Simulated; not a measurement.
Consider the formal loss of a carbene: `BB(C)[SiH2]F` → `BB[SiH2]F` + `[CH2]` (triplet).

Isolated molecules relaxed with PBE0-D4/def2-TZVP; ΔE leaves out vibrations. CCSD(T)/CBS adds triple-zeta CCSD(T) − MP2 to the extrapolated MP2 energy (def2 sets, frozen cores). This one scheme is used for every species. Functionals use def2-TZVPP. Triplets are unrestricted, without spin–orbit coupling. Each species was taken in one conformer, which may not be the lowest.

| level | ΔE (eV) |
| --- | --- |
| B2PLYP | 4.83 |
| SCS-MP2/def2-TZVPP | 4.93 |
| CCSD/def2-TZVPP | 4.68 |
| CCSD(T)/def2-TZVPP | 4.81 |

(1) What does CCSD(T)/CBS give? (Estimate.)

Largest T1 diagnostic among the species: 0.014.

Results:

(1) Computed: +4.93 eV. The listed levels differ from it by -0.10, 0.00, -0.25, -0.12 eV.

In def2-TZVPP, CCSD(T) changes the Hartree–Fock value by +1.50 eV (the triples alone add +0.13 eV) and MP2 changes it by +1.65 eV. From PBE to PBE0 (25 % exact exchange), in def2-TZVPP and without D4, ΔE moves by −0.10 eV.

CCSD(T)/CBS has its own doubt, a few kJ/mol and more with outer-core shells, so smaller differences from it don't rank the levels.

Wall-clock times of runs on species here (3 to 12 atoms): PBE0-D4/def2-TZVPP single point (3 runs), 0.5 to 3.3 s each; CCSD(T)/def2-TZVPP single point (3 runs), 1 s to 2.3 min each. They ran on 2 to 4 threads of AMD EPYC 7R13 or Arm Neoverse V1. The hosts were shared with other jobs. The program was a development build.
